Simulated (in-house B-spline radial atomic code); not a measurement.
Whole-atom quantities along the 105-electron series, configuration 1s2 2s2 2p6 3s2 3p6 3d10 4s2 4p6 4d10 4f14 5s2 5p6 5d10 5f14 6s2 6p6 6d3/2(4) 6d5/2(1). Breit and QED terms are first order and not part of the total energy; the density at the nucleus is averaged over the nuclear charge. Computed with a radial B-spline atomic code at the basis-set limit: Dirac-Hartree-Fock, jj configuration that fills j = l - 1/2 first, finite nuclei.

For ions that NIST doesn't list, the configuration is carried over from the isoelectronic series.

```json
{"ion": "Mt4+", "Z": "109", "E/Z² (Eh)": "-3.6969", "Σ<r²> (bohr²)": "48.064", "n(0)/Z³ (bohr⁻³)": "17.259", "Lamb diamagnetic shielding (ppm)": "19510.4", "repulsion over attraction": "0.12546", "Breit energy (eV)": "1884.44", "vacuum polarisation (eV)": "-646.68"}
{"ion": "Ds5+", "Z": "110", "E/Z² (Eh)": "-3.7216", "Σ<r²> (bohr²)": "44.411", "n(0)/Z³ (bohr⁻³)": "18.258", "Lamb diamagnetic shielding (ppm)": "19901.1", "repulsion over attraction": "0.12413", "Breit energy (eV)": "1953.81", "vacuum polarisation (eV)": "-690.7"}
{"ion": "Rg6+", "Z": "111", "E/Z² (Eh)": "-3.7467", "Σ<r²> (bohr²)": "41.35", "n(0)/Z³ (bohr⁻³)": "19.421", "Lamb diamagnetic shielding (ppm)": "20303.5", "repulsion over attraction": "0.12276", "Breit energy (eV)": "2025.69", "vacuum polarisation (eV)": "-738.54"}
{"ion": "Cn7+", "Z": "112", "E/Z² (Eh)": "-3.7721", "Σ<r²> (bohr²)": "38.718", "n(0)/Z³ (bohr⁻³)": "20.612", "Lamb diamagnetic shielding (ppm)": "20716.2", "repulsion over attraction": "0.12137", "Breit energy (eV)": "2100.03", "vacuum polarisation (eV)": "-789.64"}
{"ion": "Fl9+", "Z": "114", "E/Z² (Eh)": "-3.8239", "Σ<r²> (bohr²)": "34.371", "n(0)/Z³ (bohr⁻³)": "23.287", "Lamb diamagnetic shielding (ppm)": "21578.3", "repulsion over attraction": "0.11849", "Breit energy (eV)": "2256.75", "vacuum polarisation (eV)": "-903.93"}
{"ion": "Mc10+", "Z": "115", "E/Z² (Eh)": "-3.8505", "Σ<r²> (bohr²)": "32.539", "n(0)/Z³ (bohr⁻³)": "24.841", "Lamb diamagnetic shielding (ppm)": "22030.3", "repulsion over attraction": "0.11701", "Breit energy (eV)": "2339.47", "vacuum polarisation (eV)": "-968.21"}
{"ion": "Lv11+", "Z": "116", "E/Z² (Eh)": "?", "Σ<r²> (bohr²)": "?", "n(0)/Z³ (bohr⁻³)": "?", "Lamb diamagnetic shielding (ppm)": "?", "repulsion over attraction": "?", "Breit energy (eV)": "?", "vacuum polarisation (eV)": "?"}
{"ion": "Ts12+", "Z": "117", "E/Z² (Eh)": "?", "Σ<r²> (bohr²)": "?", "n(0)/Z³ (bohr⁻³)": "?", "Lamb diamagnetic shielding (ppm)": "?", "repulsion over attraction": "?", "Breit energy (eV)": "?", "vacuum polarisation (eV)": "?"}
{"ion": "Og13+", "Z": "118", "E/Z² (Eh)": "-3.9328", "Σ<r²> (bohr²)": "27.998", "n(0)/Z³ (bohr⁻³)": "30.133", "Lamb diamagnetic shielding (ppm)": "23475.4", "repulsion over attraction": "0.11243", "Breit energy (eV)": "2606.4", "vacuum polarisation (eV)": "-1192.18"}
```

Fill in the row of Lv11+.

E/Z² (Eh): -3.8775; Σ<r²> (bohr²): 30.883; n(0)/Z³ (bohr⁻³): 26.437; Lamb diamagnetic shielding (ppm): 22495.5; repulsion over attraction: 0.11551; Breit energy (eV): 2425.13; vacuum polarisation (eV): -1036.97.

Fill in the row of Ts12+.

E/Z² (Eh): -3.9049; Σ<r²> (bohr²): 29.377; n(0)/Z³ (bohr⁻³): 28.214; Lamb diamagnetic shielding (ppm): 22977.2; repulsion over attraction: 0.11398; Breit energy (eV): 2514.08; vacuum polarisation (eV): -1111.58.

With what power of Z does the column «vacuum polarisation (eV)» change over this range?

A fit of the logarithm of its size against log Z from Z = 109 to 118 has slope 7.71.

Timing: 9 timed runs behind this needed 1.2 to 2 s of wall time each (median 1.8 s), on one thread (processor not recorded).
